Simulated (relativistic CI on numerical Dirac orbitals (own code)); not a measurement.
No²²⁺: computed level list

Calculated at this level of theory: Dirac-Coulomb-Breit CI, separate exchange-only KLI orbitals for each configuration, model QED (radiative potential, 1s self-energy scaled to tabulated hydrogen-like ionisation energies), unscaled Slater integrals (own radial code, finite nucleus).

Configurations in the expansion (outside the closed core [Xe] 4f14): 5d10.6s2, 5d10.6s.5f, 5d10.6s.6p, 5d10.6s.6d, 5d9.6s2.5f, 5d10.5f.6d, 5d10.6s.6f, 5d10.5f.5g, 5d10.6p.6d, 5d10.5f2, 5d9.5f3, 5d10.6p2, 5d9.5f.6p2, 5d10.5f.6p, 5d9.5f2.6p. Double excitations out of closed p, d and f shells are left out; levels of such configurations are missing from the list, as are those of other unlisted configurations, and high levels can miss mixing partners.

```tsv
No.	Configuration	Term	J	E (cm⁻¹)	%	Landé g
1	5d10.6s2	1S	0	0	99	
2	5d10.6s.5f	3F°	2	68714	99	0.664
3	5d10.6s.5f	3F°	3	73606	76	1.062
4	5d10.6s.5f	3F°	4	100587	99	1.249
5	5d10.6s.5f	1F°	3	110409	76	1.018
6	5d10.5f2	3H	4	171544	83	0.834
7	5d10.5f2	3F	2	184547	79	0.744
8	5d10.5f2	3H	5	200843	100	1.031
9	5d10.5f2	1G	4	208179	46	1.070
10	5d10.5f2	3F	3	208931	100	1.082
11	5d10.5f2	3P	0	221510	85	
12	5d10.5f2	3H	6	221528	76	1.125
13	5d10.5f2	3P	2	229472	43	1.156
14	5d10.5f2	3P	1	239019	100	1.499
15	5d10.5f2	3F	4	240916	59	1.139
16	5d10.5f2	1I	6	247269	76	1.038
17	5d10.6s.6p	3P°	0	250415	100	
18	5d10.5f2	3P	2	263905	55	1.261
19	5d10.6s.6p	3P°	1	269014	73	1.364
20	5d10.5f2	1S	0	308244	84	
21	5d10.5f.6p	3G	3	375110	72	0.827
22	5d10.5f.6p	3F	2	386832	49	0.871
23	5d10.5f.6p	3D	3	412221	51	1.191
24	5d10.5f.6p	3G	4	416771	43	1.088
25	5d10.6s.6p	3P°	2	583157	99	1.499
26	5d10.6p2	3P	0	606406	70	
27	5d10.6s.6p	1P°	1	617031	71	1.134
28	5d10.5f.6p	3F	3	695388	44	0.978
29	5d10.5f.6p	3F	2	705243	47	0.906
30	5d10.5f.6p	3G	4	709653	57	1.080
31	5d10.5f.6p	3D	1	715795	100	0.496
32	5d10.5f.6p	3D	3	733560	46	1.163
33	5d10.5f.6p	3F	4	735370	52	1.128
34	5d10.5f.6p	3G	5	736994	100	1.199
35	5d10.5f.6p	1D	2	752884	58	1.051
36	5d10.6p2	3P	1	911402	100	1.500
37	5d10.6p2	1D	2	915967	62	1.160
38	5d10.6s.6d	3D	1	1058252	100	0.498
39	5d10.6s.6d	3D	2	1067772	80	1.142
40	5d10.6s.6d	3D	3	1114999	100	1.333
41	5d10.5f.6d	3F°	2	1131223	61	0.812
42	5d10.5f.6d	3G°	3	1132517	75	0.817
43	5d10.5f.6d	3H°	4	1132788	73	0.856
44	5d10.6s.6d	1D	2	1134395	70	1.082
45	5d10.5f.6d	3D°	1	1149817	56	0.790
```

Energies count from the lowest computed level; ° marks odd parity.

The mean weight of the leading LS term, summed over parents, in these 45 levels is 74 %, and that of the leading jj configuration (from the same eigenvectors) 95 %, so jj coupling describes them better and the LS labels are nominal.

At this charge transitions that keep the count of f electrons are usually good to a few per cent. Terms inside the open d or f shell come out 10 to 20 % too wide with unscaled integrals. Levels that differ in their count of f electrons can be misplaced by several ten thousand cm⁻¹, since the correlation energy of f electrons is missing or only estimated; rates across such gaps can be off by orders of magnitude.

LS names give the leading component of a level, which can be under half, so a name can repeat, a term be missing and a line seem to break the LS rules.

Cost: the run behind this needed 2.2 s on one thread of Intel Xeon Platinum 8488C (Sapphire Rapids). The host was shared with other jobs, which can slow a run.
